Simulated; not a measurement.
Mulliken charges of CH₅FNOV (`[CH3][V]([NH2])(=[O])[F]`) from r2SCAN/def2-TZVPP (PBE0-D4/def2-TZVP geometry).

| atom | x (Å) | y (Å) | z (Å) | charge (e) |
| --- | --- | --- | --- | --- |
| C1 | -1.415 | -0.047 | 0.282 | -0.378 |
| V2 | 0.319 | 0.051 | -0.728 | 1.053 |
| N3 | 1.613 | -0.051 | 0.533 | -0.498 |
| O4 | 0.366 | -1.267 | -1.549 | -0.437 |
| F5 | 0.283 | 1.524 | -1.657 | -0.375 |
| H6 | -1.474 | 0.811 | 0.958 | 0.084 |
| H7 | -1.495 | -0.979 | 0.841 | 0.094 |
| H8 | -2.210 | 0.008 | -0.467 | 0.097 |
| H9 | 2.219 | -0.843 | 0.687 | 0.190 |
| H10 | 1.878 | 0.741 | 1.104 | 0.170 |

**Question.** By hand: the dipole of these point charges (1 e Å = 4.8032 D).

**Answer.** Σ q r = (0.064, 0.022, 0.592) e Å, of length 0.596 e Å = 2.86 D.

**Question.** How does the dipole of the full density compare? (An estimate is asked.)

**Answer.** The calculation gave: (0.237, 0.067, 0.624) e Å, 3.22 D; the point charges give 0.89 times that, at 15° from its direction.

Point charges leave out the atoms' own dipoles, such as those of lone pairs, and Mulliken's split depends on the basis, so the close match here is no proof of good charges.

Wall-clock times of runs on this molecule (10 atoms): PBE0-D4/def2-TZVPP single point, 4.1 s; PBE0-D4/def2-TZVP relaxation, 28 s; PBE0-D4/def2-TZVP vibrational analysis, 2.7 min. They ran on 4 threads of Arm Neoverse V1. The hosts were shared with other jobs. The program was a development build.
